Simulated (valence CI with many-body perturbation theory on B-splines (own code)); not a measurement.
## Ladder of approximations for Rf31+

Computed by relativistic CI+MBPT: five valence electrons over a frozen Dirac-Fock core [Xe] 4f14, a basis of 7 s, 7 p, 8 d, 6 f, 4 g, 1 h functions for each j, with the one-electron correlation potential Σ1 (screened to all orders), the two-electron term Σ2, the three-electron term Σ3, Breit, model QED; selected single and double excitations, second order for the rest (own B-spline code, finite nucleus).

The last digits are not significant, and no measured levels were compared; by estimate large intervals hold to a few tenths of a per cent, small ones and those within an open d or f shell to about a per cent. Only levels of the ground parity were solved; by the run's estimate the other parity begins above the list, which can be wrong where configurations are misplaced.

Each rung adds one term. CI alone is the Dirac-Coulomb CI over the frozen core; QED comes last and gives the full result, which names the levels. Energies are above (5d3/2^4 5d5/2) J=5/2 on the same rung, in cm⁻¹.

Levels are named by their leading jj configuration (3d3/2^4 stands for four electrons in 3d with j = 3/2), which in mixed levels can hold well under half, so a name can repeat and another be missing. Letters in brackets count levels of one name in rising energy.

```
                      Level  CI alone    + Σ1    + Σ2    + Σ3  + Breit    Full
(5d3/2^3 5d5/2^2) J=5/2 [a]    162965  164720  166249  166777   164129  164571
(5d3/2^3 5d5/2^2) J=7/2 [a]    191537  193293  193372  193280   190488  190927
(5d3/2^3 5d5/2^2) J=3/2 [a]    193698  195449  196681  196430   193877  194316
   (5d3/2^3 5d5/2^2) J=11/2    199791  201567  200286  200291   197182  197621
    (5d3/2^3 5d5/2^2) J=9/2    209228  211016  209978  209709   206734  207177
(5d3/2^3 5d5/2^2) J=5/2 [b]    215741  217539  217431  216922   214111  214556
    (5d3/2^3 5d5/2^2) J=1/2    223083  224921  225423  224692   221997  222452
(5d3/2^3 5d5/2^2) J=7/2 [b]    226617  228407  227340  226472   223640  224082
(5d3/2^3 5d5/2^2) J=3/2 [b]    263318  265174  266264  264922   262287  262747
(5d3/2^2 5d5/2^3) J=5/2 [a]    350866  354336  357412  357637   352390  353265
(5d3/2^2 5d5/2^3) J=7/2 [a]    373132  376649  378100  377955   372501  373383
   (5d3/2^2 5d5/2^3) J=11/2    379116  382649  382690  382730   376967  377849
(5d3/2^2 5d5/2^3) J=9/2 [a]    381341  384864  385546  385329   379724  380604
(5d3/2^2 5d5/2^3) J=1/2 [a]    386935  390464  392510  391954   386689  387572
   (5d3/2^2 5d5/2^3) J=13/2    394989  398545  397425  397190   391172  392052
(5d3/2^2 5d5/2^3) J=3/2 [a]    391057  394568  398482  397833   392561  393445
(5d3/2^2 5d5/2^3) J=5/2 [b]    395100  398627  400204  399548   394123  395005
(5d3/2^2 5d5/2^3) J=9/2 [b]    409925  413454  415271  414549   408985  409868
(5d3/2^2 5d5/2^3) J=7/2 [b]    415508  419059  419352  418320   412703  413586
```

How does the ionisation energy move along the ladder, and which term matters most?

CI alone 969.01, + Σ1 971.24, + Σ2 973.64, + Σ3 973.64, + Breit 973.25, + QED 973.28 eV. The largest step is Σ2, 2.40 eV, with Σ1 about as large (2.23). NIST lists 972 ± 4 eV (theoretical).

Time and hardware: the calculation behind this needed 5.6 min on one thread of Arm Neoverse V1. The host was shared with other jobs.
